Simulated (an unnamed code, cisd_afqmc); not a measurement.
System: HBOI, charge 0, doublet. HBOI (SMILES O[B]I, doublet).
B3LYP-D3(BJ)/def2-TZVP minimum from the unnamed code:
```
B
O 1 1.3215
H 2 0.9691 1 118.16
I 1 2.1674 2 126.47 3 0.00
```
Charge 0, spin multiplicity 2.

Total energies in def2-SVP, 17 correlated electrons, 11 frozen orbitals. Radicals and triplets start from unrestricted determinants; spin-orbit coupling is neglected. Correlated methods leave the cores frozen (noble-gas shells, and filled d and f shells in the p block). Past Kr the def2 sets carry scalar-relativistic core potentials. The Monte Carlo rows (phaseless AFQMC, CISD trial, step 0.005/hartree) carry one-sigma bars that omit the constraint's bias. Outlying blocks are dropped, and bars are widened where a walk drifts. Over all cases where full CI ran beside it in this data, AFQMC minus full CI had a median of +0.1 mEh and passed +0.4 mEh in a tenth of the cases. Spin-orbit terms, left out, reach several kcal/mol for Br and I, and more for heavier atoms.

```tsv
method	program	energy (Eh)	minus CCSDT(Q) (mEh)
HF	unnamed code	-396.72351	374.89
MP2	unnamed code	-397.06681	31.59
CCSD	unnamed code	-397.08676	11.64
CCSD(T)	unnamed code	-397.09665	1.75
CCSDT(Q)	unnamed code	-397.09840	0.00
AFQMC/CISD	cisd_afqmc	-397.0988 ± 0.0004	-0.4 ± 0.4
```

Rough core times of the unnamed code's runs on a shared machine: CCSD(T) under 20 s, CCSDT(Q) 3 min.
